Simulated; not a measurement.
Reactions of H$_{8}$OSSi$_{3}$ (`O[SiH2][SiH]([SiH3])S`).

Gas-phase electronic energies from the program, PBE0-D4/def2-TZVP geometries. CCSD(T)/CBS adds triple-zeta CCSD(T) − MP2 to the extrapolated MP2 energy (def2 sets, frozen cores). This one scheme is used for every species. For Se outer-core shells are correlated without core-valence functions, which leaves a few kJ/mol of doubt a bond. Scalar relativity is left out up to krypton. Each species was taken in one conformer, which may not be the lowest.

```json
{"reaction": "`O[SiH2][SiH]([SiH3])S` + `C#C[SiH2]S` → `C#C[SiH2]S[SiH3]` + `O[SiH2][SiH2]S`", "MP2/CBS(def2) (eV)": "-0.70", "CCSD(T)/CBS(def2) (eV)": "-0.60"}
{"reaction": "`O[SiH2][SiH]([SiH3])S` + `OCS` → `OCS[SiH3]` + `O[SiH2][SiH2]S`", "MP2/CBS(def2) (eV)": "-0.63", "CCSD(T)/CBS(def2) (eV)": "-0.55"}
{"reaction": "`O[SiH2][SiH]([SiH3])S` + `[SiH3][SeH]` → `O[SiH2][Se][SiH3]` + `[SiH3][SiH2]S`", "MP2/CBS(def2) (eV)": "-0.87", "CCSD(T)/CBS(def2) (eV)": "-0.78"}
{"reaction": "`O[SiH2][SiH]([SiH3])S` + `BN` → `BN[SiH3]` + `O[SiH2][SiH2]S`", "MP2/CBS(def2) (eV)": "-0.36", "CCSD(T)/CBS(def2) (eV)": "-0.31"}
{"reaction": "`O[SiH2][SiH]([SiH3])S` + `N[SiH](O)F` → `O[SiH2]N[SiH](O)F` + `[SiH3][SiH2]S`", "MP2/CBS(def2) (eV)": "-0.80", "CCSD(T)/CBS(def2) (eV)": "-0.76"}
{"reaction": "`O[SiH2][SiH]([SiH3])S` + `NC(O)(F)F` → `N[SiH]([SiH3])S` + `O[SiH2]C(O)(F)F`", "MP2/CBS(def2) (eV)": "-0.59", "CCSD(T)/CBS(def2) (eV)": "-0.52"}
{"reaction": "`O[SiH2][SiH]([SiH3])S` + `[Cl][AlH][Cl]` → `[SiH3][AlH][Cl]` + `O[SiH2][SiH](S)Cl`", "MP2/CBS(def2) (eV)": "0.71", "CCSD(T)/CBS(def2) (eV)": "0.69"}
{"reaction": "`O[SiH2][SiH]([SiH3])S` + `C=CNC` → `O[SiH2][SiH2]S` + `C=CN(C)[SiH3]`", "MP2/CBS(def2) (eV)": "-0.59", "CCSD(T)/CBS(def2) (eV)": "-0.50"}
{"reaction": "`O[SiH2][SiH]([SiH3])S` + `OC1=NC1` → `O[SiH2]C1=NC1` + `O[SiH]([SiH3])S`", "MP2/CBS(def2) (eV)": "-1.68", "CCSD(T)/CBS(def2) (eV)": "-1.59"}
{"reaction": "`O[SiH2][SiH]([SiH3])S` + `O[SiH2]F` → `O[SiH2]O[SiH2]F` + `[SiH3][SiH2]S`", "MP2/CBS(def2) (eV)": "-1.35", "CCSD(T)/CBS(def2) (eV)": "-1.31"}
```

Largest T1 diagnostic: 0.013, for `OC1=NC1`.

Wall times of runs on species here (4 to 14 atoms): PBE0-D4/def2-TZVP relaxation (25 runs), 3.3 to 85 s each on 2 to 4 threads, plus one NVIDIA H100 GPU for one of the runs; PBE0-D4/def2-TZVP vibrational analysis (20 runs), 9 s to 3.8 min each on 2 to 4 threads. They ran on various AMD EPYC, Arm Neoverse and Intel Xeon processors (where recorded). Some hosts and some GPUs were shared, and the program was a development build.
